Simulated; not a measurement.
All-electron atom: Rb in [Kr] 5s1 (the NIST ground configuration).

Calculated with a radial shooting solver on a logarithmic mesh with Libxc functionals: Dirac Kohn-Sham, RPBE, spin-unpolarised, spherical densities, point nucleus.

Energy parts (hartree):
part                       energy
total                 -2981.70597
kinetic                3066.67040
electron-nucleus      -7199.04128
Hartree                1251.72575
exchange-correlation   -101.06083

Orbitals (lengths in bohr, moments of r in powers of bohr):
orbital,occ.,eigenvalue (hartree),<r^4>,<1/r>,<r^2>,small-component weight
1s1/2,2,-552.3151,0.00001234,37.88,0.002187,1.81e-02
2s1/2,2,-73.76959,0.002397,8.504,0.03722,3.61e-03
2p1/2,2,-66.89364,0.001632,8.472,0.02846,3.61e-03
2p3/2,4,-64.66023,0.001781,8.161,0.02988,3.51e-03
3s1/2,2,-10.95177,0.1410,2.824,0.2991,8.98e-04
3p1/2,2,-8.48942,0.1568,2.711,0.3060,8.45e-04
3p3/2,4,-8.15402,0.1696,2.636,0.3184,8.20e-04
3d3/2,4,-3.85174,0.2343,2.402,0.3352,7.02e-04
3d5/2,6,-3.79479,0.2409,2.383,0.3400,6.95e-04
4s1/2,2,-1.17199,9.235,0.9196,2.420,1.54e-04
4p1/2,2,-0.60912,19.23,0.7814,3.351,1.15e-04
4p3/2,4,-0.57700,21.11,0.7621,3.506,1.10e-04
5s1/2,1,-0.07996,1832,0.2360,33.06,1.12e-05

The highest occupied level is 5s1/2 at -2.176 eV. For comparison, the ionisation energy in NIST's Atomic Spectra Database is 4.177 eV (measured). In exact Kohn-Sham theory the highest level is minus the ionisation energy, but local and semilocal functionals leave it too shallow, through self-interaction and a potential that decays too fast; potentials with the right tail come closer.

Beside tabulated values, note that spin-unpolarised runs miss the spin-polarisation part of the exchange energy of open shells.

Run time: the run behind this took 0.16 s of wall time on one thread (processor not recorded).
